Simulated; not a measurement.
`CB[Si](F)(F)F` + `O[SiH](F)[SiH3]` → `C[SiH2][SiH](O)F` + `B[Si](F)(F)F`  (formal exchange of groups at a C–B bond)

Calculated with an electronic-structure code (gas phase, PBE0-D4/def2-TZVP geometries, no zero-point term in ΔE). CBS: MP2 limit from def2 TZ/QZ plus the TZ coupled-cluster correction, frozen cores. DFT in def2-TZVPP. One conformer a species, not always the lowest.

```
      level  ΔE (kcal/mol)
    r2SCANh            5.0
HF/def2-SVP            4.4
```

Question: What does CCSD(T)/CBS give? (Estimate.)

Answer: Computed: +3.6 kcal/mol. The listed levels differ from it by 1.4, 0.8 kcal/mol.

Largest T1 diagnostic among the species: 0.013.

From PBE to PBE0 (25 % exact exchange), in def2-TZVPP and without D4, ΔE moves by −0.8 kcal/mol. At CCSD(T), def2-SVP lies +2.3 kcal/mol from the extrapolated value and def2-TZVPP +0.1 kcal/mol. Leaving LDA and LC-ωPBE aside and taking each functional with its dispersion term where it has one, the values, not all of them listed here, spread over 1.9 kcal/mol, from BHLYP-D4 to PBE-D4. LDA lies +1.7 kcal/mol from PBE without D4.

CCSD(T)/CBS has its own doubt, a few kJ/mol and more with outer-core shells, so smaller differences from it don't rank the levels.

Wall-clock times of runs on species here (7 to 12 atoms): PBE-D4/def2-TZVPP single point (4 runs), 2.1 to 4.3 s each; PBE0-D4/def2-TZVP vibrational analysis (4 runs), 76 s to 5 min each. They ran on 2 to 4 threads of Arm Neoverse N1 (where recorded). Some hosts were shared, so the times are rough. The program was a development build.
